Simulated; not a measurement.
Consider the formal exchange of groups at the Al–O bond: `NC(=S)[O][AlH2]` + `C/C=C\F` → `C/[C]([AlH2])=C\F` + `NC(O)=S`.

Program: an electronic-structure code. Geometries: PBE0-D4/def2-TZVP. ΔE: electronic, gas phase. CCSD(T)/CBS adds triple-zeta CCSD(T) − MP2 to the extrapolated MP2 energy (def2 sets, frozen cores). Double bonds are as drawn, so ΔE can hold a change between cis and trans. Functionals use def2-TZVPP. B3LYP here is the variant with VWN-RPA as its local correlation; programs differ in this. One conformer a species, not always the lowest.

Task: Is it downhill or uphill in electronic energy at CCSD(T)/CBS, and by how much? (Estimate.)

Result: The calculation gave: Uphill: ΔE = +22.5 kcal/mol.

Task: What do these levels give: PBE-D4, B3LYP, MP2/def2-TZVPP, SCS-MP2/def2-TZVPP, SCS-MP2/def2-QZVPP, HF/CBS(def2)? (An estimate is asked.)

Result: the program gave: PBE-D4 19.4, B3LYP 23.2, MP2/def2-TZVPP 21.8, SCS-MP2/def2-TZVPP 22.7, SCS-MP2/def2-QZVPP 23.0, HF/CBS(def2) 25.9 kcal/mol.

Largest T1 diagnostic among the species: 0.017.

In def2-TZVPP, CCSD(T) changes the Hartree–Fock value by −3.1 kcal/mol (the triples alone add −0.7 kcal/mol) and MP2 changes it by −3.5 kcal/mol.

Wall-clock times of runs on species here (7 to 11 atoms): PBE-D4/def2-TZVPP single point (4 runs), 1.8 to 2.5 s each on 2 to 4 threads; PBE0-D4/def2-TZVP vibrational analysis, 78 s on 2 threads. They ran on Arm Neoverse V1 or Arm Neoverse V2 (where recorded). Some hosts were shared, and the program was a development build.
